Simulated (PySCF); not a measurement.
# Unknowns

- geometry from GFN2-xTB
- PBE0/pcSseg-1 with gauge-including orbitals
- code: PySCF 2.14
- one averaged value for each set of equivalent atoms, no solvent, non-relativistic, one computed conformer

δ = σ(ref) − σ, references computed at the same level: 1H, 13C vs TMS. Where no couplings were computed, multiplicities follow the n + 1 count of equivalent neighbours, and m marks all less simple cases (inequivalent or close neighbours, rings, F or P nearby). Shifts are as computed. Against solution values, carbons near 30 ppm lie about +3 ppm off and those near 130 ppm about +5 ppm. Of 1211 compounds with measured shifts, 218 miss one by over three times the rms of a fit or turn the order of signals round; such compounds aren't used in these exercises.

Q: C$_{4}$H$_{10}$OSi$_{2}$. 1H NMR (400 MHz, computed): δ 5.10 (q, 2H), 3.44 (t, 3H), 2.07 (m, 1H), 1.97 (m, 2H), 0.75 (m, 2H). 13C{1H} NMR (computed): δ 55.2, 34.6, 3.0. What is it?

A: SMILES [SiH3][SiH2]O[C@]12C[C@H]1C2. The formula gives 2 degrees of unsaturation (2 rings in the answer). 3 carbon signals for 4 carbons: some carbons are equivalent by symmetry or fast rotation. Carbon types of the structure: 1 × C, 1 × CH, 2 × CH2, leaving 5 H on heteroatoms. δC 55.2, 34.6, 3.0: three-membered-ring carbon. δH 5.10: hydrogen on a silicon bonded to O, Si. δH 3.44: hydrogen on a silicon bonded to Si. δH 2.07, 1.97, 0.75: hydrogen on a three-membered-ring carbon.

This is the structure that produced the data.

Q: C$_{4}$H$_{10}$OSi$_{2}$. 1H NMR (600 MHz, computed): δ 6.53 (m, 1H), 6.52 (m, 1H), 6.31 (m, 1H), 5.06 (br s, 1H), 4.97 (s, 3H), 4.84 (br s, 1H), 4.56 (d, 2H). 13C{1H} NMR (computed): δ 169.6 (C), 145.4 (CH2), 139.4 (CH), 108.5 (CH2). Give a structure.

A: `C=C[SiH2]C(=C)O[SiH3]`. The formula gives 2 degrees of unsaturation (no ring in the answer). 4 carbon signals for 4 carbons: no two carbons are equivalent. Carbon types of the structure: 1 × C, 1 × CH, 2 × CH2, leaving 5 H on heteroatoms. δC 169.6: alkene carbon bearing oxygen; an sp2 carbon further deshielded by the attached heteroatom. δC 145.4: terminal =CH2 carbon; as expected for a trigonal carbon in a double bond. δC 139.4: alkene CH; the olefinic region. δC 108.5: β carbon of an enol-ether or enamine type C=C; the O or N lone pair pushes π density onto this β carbon and shields it.

The data come from this structure; uniqueness wasn't tested.

Cost: of two timed runs behind this (PBE0/pcSseg-1 NMR shielding; inputs of 17 atoms), the shorter took 33 s of wall time and the longer 51 s, on one thread of Arm Neoverse N1 or Arm Neoverse V2. The hosts were shared, so the times are rough.
